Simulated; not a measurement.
The same ligand exchange along the group Ti, Zr, Hf.

Gas-phase electronic energies from the program, PBE0-D4/def2-TZVP geometries. CBS: MP2 limit from def2 TZ/QZ plus the TZ coupled-cluster correction, frozen cores. This one scheme is used for every species. DFT in def2-TZVPP. def2 core potentials past Kr. For Hf, Ti, Zr outer-core shells are correlated without core-valence functions, which leaves a few kJ/mol of doubt a bond. Scalar relativity is left out up to krypton.

```tsv
reaction	B97M-V (kcal/mol)	r2SCAN-D4 (kcal/mol)	B2PLYP (kcal/mol)	CCSD(T)/CBS(def2) (kcal/mol)
`[CH3][Ti]12345678([F])([C@H]9[C@@H]1[C@@H]2[C@@H]3[C@H]94)[C@H]1[C@@H]5[C@@H]6[C@@H]7[C@H]18` + HCl → `[F][Ti]12345678([Cl])([C@H]9[C@@H]1[C@@H]2[C@@H]3[C@H]94)[C@H]1[C@@H]5[C@@H]6[C@@H]7[C@H]18` + CH₄	-45.3	-44.3	-45.0	-41.7
`[CH3][Zr]12345678([F])([C@H]9[C@@H]1[C@@H]2[C@@H]3[C@H]94)[C@H]1[C@@H]5[C@@H]6[C@@H]7[C@H]18` + HCl → `[F][Zr]12345678([Cl])([C@H]9[C@@H]1[C@@H]2[C@@H]3[C@H]94)[C@H]1[C@@H]5[C@@H]6[C@@H]7[C@H]18` + CH₄	-52.2	-51.1	-51.1	-49.2
`[CH3][Hf]12345678([F])([C@H]9[C@@H]1[C@@H]2[C@@H]3[C@H]94)[C@H]1[C@@H]5[C@@H]6[C@@H]7[C@H]18` + HCl → `[F][Hf]12345678([Cl])([C@H]9[C@@H]1[C@@H]2[C@@H]3[C@H]94)[C@H]1[C@@H]5[C@@H]6[C@@H]7[C@H]18` + CH₄	-51.8	-50.5	-50.5	-48.8
```

Largest T1 diagnostic: 0.018, for `[F][Ti]12345678([Cl])([C@H]9[C@@H]1[C@@H]2[C@@H]3[C@H]94)[C@H]1[C@@H]5[C@@H]6[C@@H]7[C@H]18`.

Wall times of runs on species here (2 to 26 atoms): PBE0-D4/def2-TZVP vibrational analysis (2 runs), 1.5 to 1.7 s each on 2 threads; CCSD(T)/def2-TZVPP single point (8 runs), 0.25 s to 2 min each on 2 to 11 threads, plus one NVIDIA H100 GPU for 6 of the runs. The processor was AMD EPYC 7R13 (where recorded). Some hosts were shared with other jobs. The program was a development build.
